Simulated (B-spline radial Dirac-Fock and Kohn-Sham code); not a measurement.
**Ionisation of each subshell: Rf⁶²⁺**

System: rutherfordium as Rf⁶²⁺ in the configuration [Kr] 4d6 (predicted ground configuration); nuclear rms radius 5.9532 fm (A = 267).

Calculated with a radial finite-basis atomic code, using Dirac-Fock energy differences between relaxed states, corrected for Breit and QED terms. Correlation and solid-state effects are left out. Energies are counted from the vacuum level.

All terms are in eV, carry their sign (relaxation lowers the binding energy) and add up to the binding energy; ⟨r⟩ is the mean radius of the orbital in the initial state.

```csv
subshell,−ε (Koopmans),relaxation,Gaunt,retardation,self-energy,vacuum polarisation,binding energy,⟨r⟩ (bohr)
K,161683.0,-78.66,-828.82,81.28,-575.02,175.12,160456.9,0.011
L1,34826.6,-32.27,-111.03,9.37,-103.34,31.15,34620.5,0.046
L2,33837.5,-38.92,-182.15,15.10,-16.67,5.84,33620.7,0.037
L3,26633.9,-30.20,-107.40,27.24,-9.67,-0.83,?,0.049
M1,11774.3,-9.00,-25.34,2.38,-24.77,7.61,11725.2,0.120
M2,11327.5,-10.35,-39.74,2.71,-4.75,1.60,11276.9,0.112
M3,9558.0,-7.70,-23.45,6.14,-2.90,-0.26,9529.8,0.132
M4,8888.2,-10.30,-17.58,1.72,1.27,-0.30,8863.1,0.113
M5,8559.6,-9.31,-12.77,1.90,0.49,-0.27,8539.7,0.119
N1,5416.4,-1.50,-8.45,0.92,-8.06,2.49,5401.8,0.245
N2,5204.3,-1.70,-12.75,0.98,-1.52,0.54,5189.9,0.240
N3,4619.8,-1.25,-7.53,2.16,-0.97,-0.09,4612.1,0.270
"N4,5",4251.0,-1.37,-4.56,0.77,0.22,-0.09,4245.9,0.265
```

Q: Which binding energy belongs in the row of L3?

A: 26513.1 eV, the sum of the terms in that row (to rounding).

For the deepest level, K (1s), the Breit terms make up -0.466 % of the binding energy, QED -0.249 % and orbital relaxation -0.049 %.

Going to the tabulated ground configuration of the next ion removes an electron from N4,5 (4d), computed at 4245.9 eV. NIST lists 4203 ± 15 eV as the ionisation energy of this species (theoretical), -42.95 eV from the computed value. Where a p, d or f shell is open in either ion the computed value averages over both j values and all terms, while the table refers to the lowest levels; that difference holds spin-orbit splitting (largest in heavy or highly charged ions), term energies where several electrons share open shells, and correlation, and it can reach 10 % or more.
